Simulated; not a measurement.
Values are calculated unless marked as measured or tabulated.
Effect of the nuclear size on the californium ion Cf3+, [Rn] 5f9. Code: a radial shooting solver on a logarithmic mesh with Libxc functionals. Model: Dirac Kohn-Sham, exchange-only LDA, spin-unpolarised, spherical densities, finite nucleus; open shells fill j = l - 1/2 first; Fermi nuclear charge, rms radius 5.84 fm. The rms radius is varied about that value; shifts are against it.

rms radius (fm)  total energy shift (eV)  density at nucleus (e/bohr^3)  1s1/2 shift (meV)  2s1/2 shift (meV)  5p1/2 shift (meV)  6s1/2 shift (meV)  6p1/2 shift (meV)  5f7/2 shift (meV)  7s1/2 (empty) shift (meV)
4.9378                              -189                      1.143e+07             -71500             -12900              -18.9              -46.4              -2.89               3.68                      -7.96
5.3819                             -97.5                       1.08e+07             -37000              -6660              -9.81              -24.0              -1.50               1.90                      -4.11
5.8435                                 0                      1.023e+07              0.000              0.000              0.000              0.000              0.000              0.000                      0.000
6.2934                              97.6                      9.742e+06              37100               6670               9.87               24.0               1.51              -1.90                       4.12
6.6265                               171                      9.416e+06              65100              11700               17.4               42.1               2.66              -3.35                       7.23

Slopes of the eigenvalues against <r^2> in GHz/fm^2, as finite differences over the two radii next to the reference (eigenvalue slopes, not the field-shift constants of lines): 1s1/2 1680000, 2s1/2 303000, 5p1/2 447, 6s1/2 1090, 6p1/2 68.4, 5f7/2 -86.5, 7s1/2 (empty) 187.

Run times: 5 timed runs behind this took 0.27 s of wall time each, on one thread of Arm Neoverse N1. The hosts were shared with other jobs, which can slow a run.
